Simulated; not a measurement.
**Two structures, one formula**

The two ends of one reaction step of CH₉FGe₂Si, singlet (PBE0-D4/def2-TZVP).

A:

```json
{"atom": "Ge1", "x (Å)": "0.4526", "y (Å)": "1.2133", "z (Å)": "0.8220"}
{"atom": "Ge2", "x (Å)": "-0.8800", "y (Å)": "0.5868", "z (Å)": "-1.1091"}
{"atom": "F3", "x (Å)": "-2.1491", "y (Å)": "1.7877", "z (Å)": "-1.2695"}
{"atom": "H4", "x (Å)": "-0.0886", "y (Å)": "0.6700", "z (Å)": "-2.4312"}
{"atom": "C5", "x (Å)": "-1.7891", "y (Å)": "-1.1200", "z (Å)": "-0.9153"}
{"atom": "H6", "x (Å)": "-0.4667", "y (Å)": "1.2741", "z (Å)": "2.0549"}
{"atom": "H7", "x (Å)": "1.0661", "y (Å)": "2.6059", "z (Å)": "0.6011"}
{"atom": "Si8", "x (Å)": "2.1645", "y (Å)": "-0.4023", "z (Å)": "1.1716"}
{"atom": "H9", "x (Å)": "-2.4281", "y (Å)": "-1.2983", "z (Å)": "-1.7810"}
{"atom": "H10", "x (Å)": "-1.0581", "y (Å)": "-1.9276", "z (Å)": "-0.8415"}
{"atom": "H11", "x (Å)": "-2.4023", "y (Å)": "-1.1161", "z (Å)": "-0.0139"}
{"atom": "H12", "x (Å)": "3.0521", "y (Å)": "-0.4593", "z (Å)": "-0.0200"}
{"atom": "H13", "x (Å)": "1.5452", "y (Å)": "-1.7413", "z (Å)": "1.3633"}
{"atom": "H14", "x (Å)": "2.9812", "y (Å)": "-0.0732", "z (Å)": "2.3688"}
```

B:

```tsv
atom	x (Å)	y (Å)	z (Å)
Ge1	0.5062	1.6850	1.0266
Ge2	-0.1522	-0.0683	-1.5297
F3	-0.9585	1.2378	0.0476
H4	-0.8614	0.8072	-2.6470
C5	-1.6157	-1.3930	-1.3079
H6	-0.2011	2.2998	2.2486
H7	1.1711	2.7789	0.1799
Si8	1.7607	-0.3071	1.3741
H9	-2.5717	-0.8891	-1.1512
H10	-1.6951	-1.9777	-2.2304
H11	-1.4231	-2.0779	-0.4810
H12	2.8756	-0.3939	0.4063
H13	0.8452	-1.4711	1.3066
H14	2.3201	-0.2309	2.7576
```

Program: an electronic-structure code. Basis: def2-TZVPP. Cores are frozen in the correlated methods. Filled d shells of the heavier atoms are correlated. The def2 sets are not built for correlating such inner shells, so the correlated values are less sure here. B3LYP uses VWN-RPA correlation.

Which structure is lower at CCSD(T), and by how much? (Judge from chemistry; the value comes from the calculation.)

Computed: A, by 41.89 kcal/mol (electronic energy, against the other). By their contacts, A is CH₉FGe₂Si ([CH3][GeH]([F])[GeH2][SiH3]) and B is a complex of GeSiH₅F ([F][GeH2][SiH3]) + CH₄Ge ([CH3][GeH]).

All methods give the same order:

```json
{"method": "SPW92", "E(B) − E(A) (kcal/mol)": "39.13"}
{"method": "PBE-D4", "E(B) − E(A) (kcal/mol)": "37.53"}
{"method": "BLYP-D4", "E(B) − E(A) (kcal/mol)": "33.44"}
{"method": "r2SCAN-D4", "E(B) − E(A) (kcal/mol)": "40.56"}
{"method": "B97M-V", "E(B) − E(A) (kcal/mol)": "38.81"}
{"method": "PBE0-D4", "E(B) − E(A) (kcal/mol)": "40.81"}
{"method": "B3LYP-D4", "E(B) − E(A) (kcal/mol)": "36.53"}
{"method": "r2SCAN0-D4", "E(B) − E(A) (kcal/mol)": "42.29"}
{"method": "BHLYP-D4", "E(B) − E(A) (kcal/mol)": "39.14"}
{"method": "CAM-B3LYP-D4", "E(B) − E(A) (kcal/mol)": "38.47"}
{"method": "wB97X-V", "E(B) − E(A) (kcal/mol)": "40.54"}
{"method": "wB97M-V", "E(B) − E(A) (kcal/mol)": "36.84"}
{"method": "B2PLYP", "E(B) − E(A) (kcal/mol)": "39.75"}
{"method": "PBE-QIDH", "E(B) − E(A) (kcal/mol)": "44.14"}
{"method": "RPA on PBE", "E(B) − E(A) (kcal/mol)": "39.70"}
{"method": "HF", "E(B) − E(A) (kcal/mol)": "41.71"}
{"method": "MP2", "E(B) − E(A) (kcal/mol)": "43.99"}
{"method": "CCSD", "E(B) − E(A) (kcal/mol)": "42.31"}
{"method": "CCSD(T)", "E(B) − E(A) (kcal/mol)": "41.89"}
```

T1 diagnostic: at most 0.013.

Labels in which every atom is bracketed show which atoms are joined, not bond orders.

For scale, one of the runs: CCSD(T)/def2-TZVPP, 326 basis functions (an equivalent command: `dft run in.yaml --threads 2 --backend cuda`). Time: 23 s of wall clock on 2 CPU threads and a share of one NVIDIA H100; the host was shared. Peak host memory: 1.4 GiB.
